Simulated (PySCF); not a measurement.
Job file and geometry (Å, from GFN2-xTB) of an NMR shielding run on `InChI=1S/C2H8F3NSi2/c3-2(4,5)7-1-8-6/h1,6-8H2`, PySCF, GIAO PBE0/pcSseg-1 NMR shielding, non-relativistic, gas phase; density fitting, a coarse starting grid and PySCF grid level 2 are the driver's defaults:

```
$ OMP_NUM_THREADS=1 python probes_run.py task.json out

{"job": {"kind": "nmr", "xc": "PBE0", "basis": "pcSseg-1"}, "charge": 0, "multiplicity": 1}
N      1.968761     1.116146     0.147976
Si     1.548123    -0.457364     0.704563
C      0.371645    -1.194502    -0.622305
Si    -1.086473    -0.145619    -1.180614
C     -1.963641     0.482468     0.443018
F     -1.257221     1.456476     1.066416
F     -2.145373    -0.485328     1.365340
F     -3.184378     1.009350     0.213790
H      1.230840     1.793625     0.029859
H      2.765651     1.565901     0.569772
H      0.890694    -0.554836     2.013104
H      2.801142    -1.215117     0.717072
H     -0.007743    -2.136026    -0.223121
H      0.959645    -1.454706    -1.500892
H     -0.749878     1.098375    -1.874160
H     -2.149392    -0.869899    -1.881230
```

Q: Write the output of this run.

A: 
```
coarse grid: 14704 points
cycle   1  E = -1013.3678082377  dE =  7.759e-01  |g| = 9.439e-01  |ddm| = 3.503e+00
cycle   2  E = -1013.2032223588  dE =  1.646e-01  |g| = 1.386e+00  |ddm| = 1.306e+00
cycle   3  E = -1013.5273415490  dE = -3.241e-01  |g| = 5.345e-02  |ddm| = 8.079e-01
cycle   4  E = -1013.5276799374  dE = -3.384e-04  |g| = 3.290e-02  |ddm| = 5.650e-02
cycle   5  E = -1013.5279034792  dE = -2.235e-04  |g| = 7.324e-03  |ddm| = 2.955e-02
cycle   6  E = -1013.5279171412  dE = -1.366e-05  |g| = 9.516e-04  |ddm| = 8.409e-03
cycle   7  E = -1013.5279173234  dE = -1.822e-07  |g| = 3.937e-04  |ddm| = 1.299e-03
final grid: 135048 points
cycle   8  E = -1013.5887609282  dE = -3.788e-05  |g| = 8.658e-03  |ddm| = 2.183e-02
cycle   9  E = -1013.5887477950  dE =  1.313e-05  |g| = 1.211e-02  |ddm| = 1.462e-02
cycle  10  E = -1013.5887762196  dE = -2.842e-05  |g| = 4.453e-04  |ddm| = 8.309e-03
cycle  11  E = -1013.5887762445  dE = -2.493e-08  |g| = 2.512e-04  |ddm| = 4.991e-04
cycle  12  E = -1013.5887762571  dE = -1.256e-08  |g| = 5.553e-05  |ddm| = 2.193e-04
cycle  13  E = -1013.5887762577  dE = -6.451e-10  |g| = 1.637e-05  |ddm| = 5.770e-05
converged SCF energy = -1013.5887762577

GIAO shielding tensors (ppm)
atom      isotropic    diamagn.    paramagn.     s11        s22        s33       span
  0 N      256.803     318.188     -61.384    227.156    255.153    288.101     60.945
  1 Si     382.043     880.037    -497.994    344.243    369.442    432.443     88.200
  2 C      195.539     259.240     -63.701    183.571    199.265    203.783     20.212
  3 Si     391.766     880.197    -488.432    358.651    386.144    430.502     71.851
  4 C       46.200     248.849    -202.649     41.433     42.955     54.213     12.781
  5 F      241.627     477.856    -236.229    143.238    255.099    326.545    183.307
  6 F      242.870     476.015    -233.145    138.680    262.306    327.623    188.943
  7 F      241.227     471.047    -229.820    141.619    253.532    328.530    186.911
  8 H       31.452      33.519      -2.067     23.042     30.148     41.166     18.125
  9 H       31.417      29.420       1.996     23.771     26.363     44.116     20.345
 10 H       26.513      30.383      -3.871     23.507     24.993     31.038      7.531
 11 H       26.853      28.990      -2.137     23.349     24.752     32.457      9.108
 12 H       31.805      31.818      -0.013     26.821     28.709     39.886     13.065
 13 H       31.475      31.121       0.354     26.385     28.158     39.883     13.498
 14 H       27.316      29.565      -2.249     24.890     25.296     31.763      6.873
 15 H       27.193      28.223      -1.030     23.374     25.407     32.797      9.423
```

Q: Turn these shieldings into chemical shifts. δ = σ(ref) − σ, references computed at the same level: ¹⁵N (σ = 267.73 ppm) against NH3; TMS for ²⁹Si (σ = 349.16 ppm) and ¹³C (σ = 186.93 ppm) and ¹H (σ = 31.72 ppm); ¹⁹F (σ = 170.95 ppm) against CFCl3.

A: Averaging equivalent atoms: N 0: 10.9; Si 1: -32.9; Si 3: -42.6; C 4: 140.7; C 2: -8.6; F 5/6/7: -71.0; H 10/11: 5.03; H 14/15: 4.46; H 8/9: 0.28; H 12/13: 0.08 ppm. Unscaled 19F shifts against computed CFCl3 carry errors that often reach 10 to 50 ppm. Experimental scales use liquid or dissolved standards, which lie at an offset from isolated NH3 (liquid NH3: subtract about 20 ppm).

Size and cost of the density-fitted run: 190 basis functions, 54 s wall time on 1 thread of an Arm Neoverse N1, shared host; peak memory 0.84 GiB.
